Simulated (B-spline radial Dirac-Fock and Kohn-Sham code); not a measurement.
Model: Dirac-Fock (average of configuration) total-energy differences with a finite nucleus, the Breit interaction including its frequency dependence, and self-energy and vacuum-polarisation corrections. Program: a B-spline atomic structure program. The model has no electron correlation.

Q: An atom or ion in its tabulated ground configuration has these computed binding energies (the last is its least bound level). Which is it?

| level | binding energy (eV) |
| --- | --- |
| K | 28372.3 |
| L1 | 4672.7 |
| L3 | 4159.9 |
| M1 | 1237.3 |
| M5 | 852.5 |
| N1 | 476.7 |
| N2,3 | 427.5 |

A: In¹⁶⁺: Z = 49 with 33 electrons, [Ar] 3d10 4s2 4p3. The hydrogen-like estimate √(E/Ry) = 45.7 for the K level lies 3.3 below Z (screening lowers it, relativity raises it); the outermost level, at 427.5 eV, points to the charge.

Q: Identify the element and charge state from the binding energies below (tabulated ground configuration; the least bound level is included).

```
level  binding energy (eV)
    K             128582.3
   L1              27394.0
   M1               9554.2
   M2               9178.9
   M4               7526.8
   N1               4575.6
 N2,3               4157.2
```

A: Am⁶⁰⁺: Z = 95 with 35 electrons, [Ar] 3d10 4s2 4p5. The hydrogen-like estimate √(E/Ry) = 97.2 for the K level lies 2.2 above Z (screening lowers it, relativity raises it); the outermost level, at 4157.2 eV, points to the charge.

Q: Identify the element and charge state from the binding energies below (tabulated ground configuration; the least bound level is included).

```
level  binding energy (eV)
    K              49755.0
   L1              10547.9
   L2              10146.3
   M1               4076.1
 M2,3               3819.8
```

A: Sm⁴⁵⁺: Z = 62 with 17 electrons, [Ne] 3s2 3p5. The hydrogen-like estimate √(E/Ry) = 60.5 for the K level lies 1.5 below Z (screening lowers it, relativity raises it); the outermost level, at 3819.8 eV, points to the charge.
